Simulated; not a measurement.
Values are calculated unless marked as measured or tabulated.
Neutral erbium, configuration [Xe] 4f12 6s2. Level of theory: Dirac Kohn-Sham, PBE, spin-unpolarised, spherical densities, finite nucleus; open shells fill j = l - 1/2 first; Fermi nuclear charge, rms radius 5.2516 fm (a radial shooting solver on a logarithmic mesh with Libxc functionals).

Unscreened Slater integrals over Kohn-Sham orbitals (eV). Large and small components are both included.

\begin{tabular}{lr}
integral & value \\ \hline
F0(4f7/2,4f7/2) & 30.880 \\
F2(4f7/2,4f7/2) & 14.164 \\
F4(4f7/2,4f7/2) & 8.7964 \\
F6(4f7/2,4f7/2) & 6.3042 \\
F0(4f7/2,4f5/2) & 31.243 \\
F2(4f7/2,4f5/2) & 14.359 \\
F4(4f7/2,4f5/2) & 8.9227 \\
G2(4f7/2,4f5/2) & 14.321 \\
G4(4f7/2,4f5/2) & 8.9004 \\
G6(4f7/2,4f5/2) & 6.3804 \\
F0(4f7/2,6s1/2) & 8.0160 \\
G3(4f7/2,6s1/2) & 0.26850 \\
F0(4f7/2,5p3/2) & 19.188 \\
F2(4f7/2,5p3/2) & 6.4218 \\
G2(4f7/2,5p3/2) & 3.5015 \\
G4(4f7/2,5p3/2) & 2.6360 \\
F0(4f5/2,4f5/2) & 31.614 \\
F2(4f5/2,4f5/2) & 14.562 \\
F4(4f5/2,4f5/2) & 9.0544 \\
F0(4f5/2,6s1/2) & 8.0277 \\
G3(4f5/2,6s1/2) & 0.25249 \\
F0(4f5/2,5p3/2) & 19.294 \\
F2(4f5/2,5p3/2) & 6.3696 \\
G2(4f5/2,5p3/2) & 3.3970 \\
G4(4f5/2,5p3/2) & 2.5714 \\
F0(6s1/2,6s1/2) & 6.1168 \\
F0(6s1/2,5p3/2) & 7.7188 \\
G1(6s1/2,5p3/2) & 0.57014 \\
F0(5p3/2,5p3/2) & 16.013 \\
F2(5p3/2,5p3/2) & 8.5551 \\
\end{tabular}

The run behind this took 0.17 s (wall time) on one thread (processor not recorded).
